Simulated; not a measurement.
Calculated with an electronic-structure code (gas phase, PBE0-D4/def2-TZVP geometries, no zero-point term in ΔE). CBS: MP2 limit from def2 TZ/QZ plus the TZ coupled-cluster correction, frozen cores. Functionals use def2-TZVPP. B3LYP here is the variant with VWN-RPA as its local correlation; programs differ in this. def2 core potentials past Kr. For Ge, In outer-core shells are correlated without core-valence functions, which leaves a few kJ/mol of doubt a bond. Scalar relativity is left out up to krypton. One conformer a species, not always the lowest.

Consider the redistribution: `[SiH3][InH2]` + `FC[CH](Cl)[GeH3]` → `F[CH2][InH][SiH3]` + `Cl[CH2][GeH3]`.

| level | ΔE (kJ/mol) | difference from CCSD(T)/CBS |
| --- | --- | --- |
| r2SCAN-D4 | 12.5 | 2.0 |
| PBE0-D4 | 12.8 | 2.3 |
| ωB97X-V | 14.7 | 4.2 |
| ωB97M-V | 13.9 | 3.4 |
| r2SCAN | 11.6 | 1.1 |
| PBE0 | 9.8 | -0.7 |
| B3LYP | 3.2 | -7.3 |
| HF/def2-TZVPP | 16.5 | 6.0 |
| MP2/def2-TZVPP | 12.1 | 1.6 |
| SCS-MP2/def2-TZVPP | 11.4 | 0.9 |
| CCSD(T)/def2-TZVPP | 12.8 | 2.3 |
| HF/def2-QZVPP | 15.6 | 5.1 |
| MP2/def2-QZVPP | 10.5 | 0.0 |
| SCS-MP2/def2-QZVPP | 9.9 | -0.6 |
| MP2/CBS(def2) | 9.8 | -0.7 |
| CCSD/CBS(def2) | 10.6 | 0.1 |
| CCSD(T)/CBS | 10.5 | 0 |

Largest T1 diagnostic among the species: 0.014.

In def2-TZVPP, CCSD(T) changes the Hartree–Fock value by −3.6 kJ/mol (the triples alone add −0.0 kJ/mol) and MP2 changes it by −4.4 kJ/mol. From PBE to PBE0 (25 % exact exchange), in def2-TZVPP and without D4, ΔE moves by +5.5 kJ/mol. The D4 term adds +5.7 kJ/mol with B3LYP and +3.0 kJ/mol with PBE0; it sums over pairs of atoms, weighted by their polarisabilities, and B3LYP, whose exchange is more repulsive, gets the larger term.

CCSD(T)/CBS has its own doubt, a few kJ/mol and more with outer-core shells, so smaller differences from it don't rank the levels.

Wall times of runs on species here (7 to 11 atoms): PBE0-D4/def2-TZVPP single point (4 runs), 1.1 to 6.5 s each on 2 to 4 threads; wB97X-V/def2-TZVPP single point (4 runs), 4.1 to 14 s each on 2 to 4 threads; wB97M-V/def2-TZVPP single point (4 runs), 5.5 to 21 s each on 2 to 4 threads; PBE0-D4/def2-TZVP vibrational analysis (2 runs), 37 to 99 s each on 2 threads. They ran on various AMD EPYC and Arm Neoverse processors (where recorded). Some hosts were shared, so the times are rough. The program was a development build.
